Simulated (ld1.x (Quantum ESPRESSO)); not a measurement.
Pseudopotential generation for silver (Ag): ultrasoft, LDA (PZ), scalar-relativistic.

silver (Ag), ultrasoft, made with ld1.x (Quantum ESPRESSO) 7.5 (LDA (PZ), scalar-relativistic). Core [Kr], reference 4d10 5s1 5p0. Waves: 5s (bound): rcut 1.60, rcutus 1.95 bohr; 5s channel at 1.8 Ry: rcut 1.60, rcutus 1.95 bohr; 5p (bound, empty): rcut 2.95, rcutus 3.65 bohr; 5p channel at 4.1 Ry: rcut 2.95, rcutus 3.65 bohr; 4d (bound): rcut 0.35, rcutus 0.40 bohr; 4d channel at -0.15 Ry: rcut 0.35, rcutus 0.40 bohr. Local part: all-electron potential smoothed inside 0.35 bohr (lloc = -1). Core correction: Bessel-smoothed model core, default radius (core density twice the valence density). Augmentation charge: built from norm-conserving waves at rcut, not smoothed further.

All-electron outer shells of the reference configuration (LDA (PZ), scalar-relativistic, ld1.x):

| shell | level (eV) | outermost node (bohr) | outermost maximum (bohr) |
| --- | --- | --- | --- |
| 4s | -95.08 | 0.44 | 0.82 |
| 4p | -58.67 | 0.44 | 0.87 |
| 4d | -7.66 | 0.43 | 1.04 |
| 5s | -4.72 | 1.11 | 2.49 |
| 5p | -0.85 | 1.25 | 3.67 |

Question: Does the generator finish with these settings?

Answer: No. ld1.x (Quantum ESPRESSO) 7.5 stopped with "compute_chi: chi too large beyond r_c": the function χ = (ε − T − V_loc)φ does not vanish beyond the cutoff radius. The 4d radius of 0.35 bohr lies inside the outermost node of the all-electron wave at 0.43 bohr.

The run behind this lasted 0.83 s of wall time on one thread (processor not recorded).
